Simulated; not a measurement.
Ba3+, configuration [Kr] 4d10 5s2 5p5 (the NIST ground configuration).

Calculated with a radial shooting solver on a logarithmic mesh with Libxc functionals: Dirac Kohn-Sham, PBE, spin-unpolarised, spherical densities, point nucleus; open shells are shared between the two j in proportion to 2j + 1.

Energy parts (hartree):
| part | energy |
|---|---|
| total | -8137.4209 |
| kinetic | 8687.5026 |
| electron-nucleus | -19741.2366 |
| Hartree | 3113.7801 |
| exchange-correlation | -197.4671 |

Orbitals (lengths in bohr, moments of r in powers of bohr; r(max) is where P^2 peaks):
| orbital | occ. | eigenvalue (hartree) | <r^2> | r(max) |
|---|---|---|---|---|
| 1s1/2 | 2 | -1369.135 | 0.0008883 | 0.01642 |
| 2s1/2 | 2 | -217.1244 | 0.01415 | 0.09302 |
| 2p1/2 | 2 | -204.5711 | 0.01041 | 0.07107 |
| 2p3/2 | 4 | -190.5420 | 0.01168 | 0.07614 |
| 3s1/2 | 2 | -46.58322 | 0.09730 | 0.2665 |
| 3p1/2 | 2 | -41.31699 | 0.09211 | 0.2531 |
| 3p3/2 | 4 | -38.60504 | 0.09985 | 0.2642 |
| 3d3/2 | 4 | -29.37085 | 0.08260 | 0.2133 |
| 3d5/2 | 6 | -28.79277 | 0.08481 | 0.2165 |
| 4s1/2 | 2 | -9.89685 | 0.5122 | 0.6253 |
| 4p1/2 | 2 | -7.98219 | 0.5520 | 0.6374 |
| 4p3/2 | 4 | -7.41639 | 0.5955 | 0.6614 |
| 4d3/2 | 4 | -4.28905 | 0.7306 | 0.6906 |
| 4d5/2 | 6 | -4.19267 | 0.7487 | 0.6986 |
| 4f5/2 | 0 | -0.83092 | 2.155 | 0.8069 |
| 4f7/2 | 0 | -0.82330 | 2.194 | 0.8125 |
| 5s1/2 | 2 | -2.12308 | 2.880 | 1.460 |
| 5p1/2 | 1.66667 | -1.60688 | 3.586 | 1.599 |
| 5p3/2 | 3.33333 | -1.52236 | 3.867 | 1.661 |
| 5d3/2 | 0 | -0.82655 | 6.999 | 2.135 |
| 5d5/2 | 0 | -0.81714 | 7.145 | 2.160 |
| 6s1/2 | 0 | -0.72252 | 13.86 | 3.342 |

The highest occupied level is 5p3/2 at -41.426 eV. The density falls to 0.001 e/bohr^3 at r = 3.56 bohr. For comparison, the ionisation energy in NIST's Atomic Spectra Database is 47.0 eV (semi-empirical). In exact Kohn-Sham theory the highest level is minus the ionisation energy, but local and semilocal functionals leave it too shallow, through self-interaction and a potential that decays too fast; potentials with the right tail come closer. Summed over all electrons, <r^2> = 38.27 bohr^2, which gives a Langevin (diamagnetic) susceptibility term of -30.3 x 10^-6 cm^3/mol.

Beside tabulated values, note that spin-unpolarised runs miss the spin-polarisation part of the exchange energy of open shells.

The run behind this took 0.18 s (wall time) on one thread (processor not recorded).
